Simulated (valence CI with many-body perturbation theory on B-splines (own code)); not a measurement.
Values are calculated unless marked as measured or tabulated.
# Energy levels of Fm XCV

Level of theory: valence CI with perturbative core correlation (CI+MBPT): four valence electrons over a frozen Dirac-Fock core [He], a basis of 11 s, 11 p, 10 d, 8 f, 5 g, 2 h functions for each j, with the one-electron correlation potential Σ1 (screened to all orders), the two-electron term Σ2, the three-electron term Σ3, Breit, model QED; selected single and double excitations, second order for the rest, scaled by the run's own slope (own B-spline code, finite nucleus).

The last digits are not significant, and no measured levels were compared; by estimate large intervals hold to a few tenths of a per cent, small ones and those within an open d or f shell to about a per cent. Among the levels kept, up to 1000 cm⁻¹ of a level comes from second order outside the variational space, and about a tenth of that is noise between levels of different J, which matters for small intervals.

Levels 1 to 45 of 160, with energies above the lowest level, (2s^2 2p1/2^2) J=0. "Leading %" is the weight of the configuration and term that name the level; weights of strongly mixed levels are sums over their largest components and can fall short, so below about 35 % the name and the second component can differ from the true leading terms, or belong to a minority configuration. In the jj column 3d3/2^4 stands for four electrons in 3d with j = 3/2.

```
No.  Configuration  Term  J  E (eV)  Leading %                Leading jj    Second component
  1        2s2.2p2    3P  0       0         67      2s^2 2p1/2^2 (100 %)     33 % 2s2.2p2 1S
  2        2s2.2p2    3P  1    6079        100  2s^2 2p1/2 2p3/2 (100 %)                    
  3        2s2.2p2    1D  2    6093         66  2s^2 2p1/2 2p3/2 (100 %)     34 % 2s2.2p2 3P
  4         2s.2p3   3P°  2    6587         50  2s 2p1/2^2 2p3/2 (100 %)     24 % 2s.2p3 5S°
  5         2s.2p3   1P°  1    6724         32  2s 2p1/2^2 2p3/2 (100 %)     29 % 2s.2p3 3D°
  6        2s2.2p2    3P  2   12244         66       2s^2 2p3/2^2 (99 %)     34 % 2s2.2p2 1D
  7        2s2.2p2    1S  0   12344         67       2s^2 2p3/2^2 (99 %)     33 % 2s2.2p2 3P
  8         2s.2p3   5S°  2   12636         51  2s 2p1/2 2p3/2^2 (100 %)     46 % 2s.2p3 3D°
  9         2s.2p3   3D°  3   12680        100  2s 2p1/2 2p3/2^2 (100 %)                    
 10         2s.2p3   3P°  0   12799        100  2s 2p1/2 2p3/2^2 (100 %)                    
 11         2s.2p3   3S°  1   12832         54  2s 2p1/2 2p3/2^2 (100 %)     44 % 2s.2p3 3D°
 12         2s.2p3   1D°  2   12834         74  2s 2p1/2 2p3/2^2 (100 %)     21 % 2s.2p3 3D°
 13         2s.2p3   3P°  1   12842         65  2s 2p1/2 2p3/2^2 (100 %)     33 % 2s.2p3 1P°
 14            2p4    3P  2   13371         67    2p1/2^2 2p3/2^2 (99 %)         33 % 2p4 1D
 15            2p4    1S  0   13473         66    2p1/2^2 2p3/2^2 (99 %)         34 % 2p4 3P
 16         2s.2p3   3P°  2   18897         50        2s 2p3/2^3 (100 %)     21 % 2s.2p3 5S°
 17         2s.2p3   1P°  1   19033         34        2s 2p3/2^3 (100 %)     27 % 2s.2p3 3D°
 18            2p4    3P  1   19498        100     2p1/2 2p3/2^3 (100 %)                    
 19            2p4    1D  2   19512         67     2p1/2 2p3/2^3 (100 %)         33 % 2p4 3P
 20      2s2.2p.3s   3P°  0   22065        100     2s^2 2p1/2 3s (100 %)                    
 21      2s2.2p.3s   3P°  1   22068         67     2s^2 2p1/2 3s (100 %)  33 % 2s2.2p.3s 1P°
 22      2s2.2p.3p    3D  1   22206         74  2s^2 2p1/2 3p1/2 (100 %)   22 % 2s2.2p.3p 1P
 23      2s2.2p.3p    3P  0   22296         66   2s^2 2p1/2 3p1/2 (99 %)   33 % 2s2.2p.3p 1S
 24      2s.2p2.3s    5P  1   22544         38     2s 2p1/2^2 3s (100 %)   33 % 2s.2p2.3s 3S
 25      2s.2p2.3s    3P  0   22611         66      2s 2p1/2^2 3s (99 %)   32 % 2s.2p2.3s 1S
 26      2s.2p2.3p   3P°  1   22701         33  2s 2p1/2^2 3p1/2 (100 %)  19 % 2s.2p2.3p 5D°
 27      2s.2p2.3p   3P°  0   22705         54  2s 2p1/2^2 3p1/2 (100 %)  38 % 2s.2p2.3p 5D°
 28      2s2.2p.3p    3D  2   24041         51  2s^2 2p1/2 3p3/2 (100 %)   33 % 2s2.2p.3p 1D
 29      2s2.2p.3p    3P  1   24043         50  2s^2 2p1/2 3p3/2 (100 %)   30 % 2s2.2p.3p 3S
 30      2s2.2p.3d   3F°  2   24135         75  2s^2 2p1/2 3d3/2 (100 %)  20 % 2s2.2p.3d 1D°
 31      2s2.2p.3d   3D°  1   24163         50  2s^2 2p1/2 3d3/2 (100 %)  33 % 2s2.2p.3d 1P°
 32      2s.2p2.3p   3P°  2   24516         35   2s 2p1/2^2 3p3/2 (89 %)  16 % 2s.2p2.3p 5P°
 33      2s.2p2.3p   3D°  1   24533         29  2s 2p1/2^2 3p3/2 (100 %)  22 % 2s.2p2.3p 1P°
 34      2s2.2p.3d   3F°  3   24562         45  2s^2 2p1/2 3d5/2 (100 %)  33 % 2s2.2p.3d 1F°
 35      2s2.2p.3d   3P°  2   24566         43   2s^2 2p1/2 3d5/2 (89 %)  32 % 2s2.2p.3d 3D°
 36      2s.2p2.3d    3D  1   24618         49  2s 2p1/2^2 3d3/2 (100 %)   32 % 2s.2p2.3d 5F
 37      2s.2p2.3d    3D  2   24622         30  2s 2p1/2^2 3d3/2 (100 %)   16 % 2s.2p2.3d 3F
 38      2s.2p2.3d    3D  3   25032         40  2s 2p1/2^2 3d5/2 (100 %)   16 % 2s.2p2.3d 5D
 39      2s.2p2.3d    3D  2   25054         27  2s 2p1/2^2 3d5/2 (100 %)   23 % 2s.2p2.3d 3F
 40            2p4    3P  0   25726         66           2p3/2^4 (100 %)         34 % 2p4 1S
 41      2s2.2p.3s   3P°  2   28261         99      2s^2 2p3/2 3s (99 %)                    
 42      2s2.2p.3s   1P°  1   28275         66      2s^2 2p3/2 3s (99 %)  33 % 2s2.2p.3s 3P°
 43      2s2.2p.3p    3D  2   28436         48   2s^2 2p3/2 3p1/2 (98 %)   33 % 2s2.2p.3p 1D
 44      2s2.2p.3p    3P  1   28437         50   2s^2 2p3/2 3p1/2 (98 %)   28 % 2s2.2p.3p 3S
 45      2s.2p2.3s    5P  2   28600         83  2s 2p1/2 2p3/2 3s (99 %)    8 % 2s.2p2.3s 3P
```

The ionisation energy to 2s2.2p 2P°_1/2 of the next ion comes out as 38436 eV (NIST: 38400 ± 400 eV (theoretical)). All 160 levels together are meant to be complete up to 32537 eV.

Run time: the calculation behind this took 94 s on one thread of AMD EPYC 7R43 (Zen 3). The host was shared with other jobs.
